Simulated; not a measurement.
Input (PBE0/def2-TZVPD) for La⁻ as a restricted closed-shell singlet. The anion's ground state is a triplet, which this run does not try:

Input:
```yaml
crystal:
  periodic: [false, false, false]
  atoms:
    - {symbol: La, position_ang: [0.00000000, 0.00000000, 0.00000000]}
basis:
  gaussian:
    orbitals: def2-TZVPD
hamiltonian:
  xc: {name: PBE0}
total_charge: -1
scf: {lower_state_search: full}
```

End of the output:

```
Functional definition: PBE0
integrals: 0.01 GiB planned
373 factors; their error is unknown
mean field: 0.11 GiB planned
mean field evaluation 1: about -852.5461 eV, gradient 1.2e1 eV
mean field evaluation 2: about -850.5882 eV, gradient 2.9e1 eV
mean field evaluation 4: about -855.4970 eV, gradient 8.2e0 eV
mean field evaluation 8: about -855.9858 eV, gradient 5.1e-3 eV
mean field evaluation 16: about -852.5598 eV, gradient 1.2e1 eV
mean field evaluation 32: about -852.5461 eV, gradient 1.2e1 eV
mean field evaluation 64: about -855.8489 eV, gradient 2.8e0 eV
mean field evaluation 96: about -855.9963 eV, gradient 1.2e-2 eV
mean field evaluation 128: about -856.0197 eV, gradient 2.7e-6 eV
mean field evaluation 160: about -856.0197 eV, gradient 6.2e-4 eV
mean field evaluation 192: about -825.0596 eV, gradient 1.0e1 eV
mean field evaluation 224: about -856.0195 eV, gradient 4.1e-2 eV
mean field evaluation 256: about -856.0197 eV, gradient 3.9e-2 eV
mean field -856.01973102 eV, -31.4581448838 hartree, gradient 1.5e-5 eV, S^2 0.000000; 17 other end points of the search recorded, 0 dependent functions left out
reference -856.01974719 eV, -31.4581454780 hartree; 6, 6 occupied and 37, 37 virtual orbitals, 373 factors
Total energy: -856.01974719 eV, -31.4581454780 hartree
```
